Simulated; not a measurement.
Problem. All-electron atom: Am III in [Rn] 5f6 7p1 (not the ground configuration). All-electron calculation, scalar-relativistic Kohn-Sham, r2SCAN, spin-polarised, spherical densities, finite nucleus; open shells are filled with parallel spins first (spin-orbit coupling, left out, can overturn this in heavy ions); meta-GGA in the generalised Kohn-Sham scheme; Fermi nuclear charge, rms radius 5.9048 fm. Program: a radial shooting solver on a logarithmic mesh with Libxc functionals. Some entries of the table are withheld. Estimate them.

orbital  occ.  eigenvalue (eV)  r(max) (bohr)  <r> (bohr)
1s up       1        -125558.9       0.007661     0.01301
1s down     1        -125558.9       0.007661     0.01301
2s down     1        -23823.38        0.04594     0.05458
2s up       1        -23823.37        0.04594     0.05458
2p up       3        -19576.50        0.03961     0.05131
2p down     3        -19576.50        0.03961     0.05131
3s up       1        -6108.332         0.1302      0.1408
3s down     1        -6107.358         0.1302      0.1408
3p up       3        -4934.485         0.1338      0.1458
3p down     3        -4933.464         0.1338      0.1458
3d up       5        -3960.677         0.1097      0.1329
3d down     5        -3959.903         0.1097      0.1329
4s up       1        -1609.167         0.2896      0.3039
4s down     1        -1608.706         0.2896      0.3040
4p up       3        -1224.814         0.3107      0.3284
4p down     3        -1224.517         0.3108      0.3285
4d up       5        -852.6815         0.3136      0.3403
4d down     5        -852.3113         0.3137      0.3404
4f up       7        -465.4983         0.2713      0.3340
4f down     7        -464.6928         0.2715      0.3339
5s up       1        -379.6012         0.5988      0.6292
5s down     1        -376.8074         0.5971      0.6268
5p up       3        -259.8366         0.6659      0.7086
5p down     3        -255.9098         0.6635      0.7053
5d up       5        -136.3673         0.7474      0.8247
5d down     5        -131.4824         0.7442      0.8213
6s up       1         -73.4362            (1)         (2)
6s down     1         -69.3294            (3)         (4)
6p up       3         -43.6622          1.501       1.669
6p down     3         -40.8640          1.521       1.706
5f up       6         -24.2423            (5)       1.232
5f down     0         -19.3654            (6)       1.272
7p up       1         -12.1451          3.889       4.228

Solution. 
(1) 6s up r(max) (bohr): 1.261
(2) 6s up <r> (bohr): 1.368
(3) 6s down r(max) (bohr): 1.271
(4) 6s down <r> (bohr): 1.393
(5) 5f up r(max) (bohr): 0.9456
(6) 5f down r(max) (bohr): 0.9449

Run time: the calculation behind this needed 0.27 s of wall time on one thread (processor not recorded).
